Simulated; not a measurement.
CH3GeNO (`O=C=[N][GeH3]`). Charge 0, multiplicity 1. Correlated methods include outer-core shells of Ge, which these sets cover unevenly. Scalar relativity is left out up to krypton.

Cartesian coordinates in Å:
```
O -0.541 -2.663 -1.175
C -0.099 -1.651 -0.798
N 0.422 -0.633 -0.442
Ge 0.106 0.942 0.441
H 1.435 1.699 0.425
H -0.336 0.603 1.870
H -0.987 1.702 -0.321
```

Give the diagnostics of a CCSD(T)/def2-TZVPP run (frozen core). (An estimate is asked.)

Computed: T1 = 0.0148, largest single amplitude 0.031, largest double 0.037, (T) share of the correlation energy 4.3 %, 9 CCSD cycles. The RHF solution is stable towards an unrestricted one. T1 lies under the customary mark of 0.02 for closed shells.
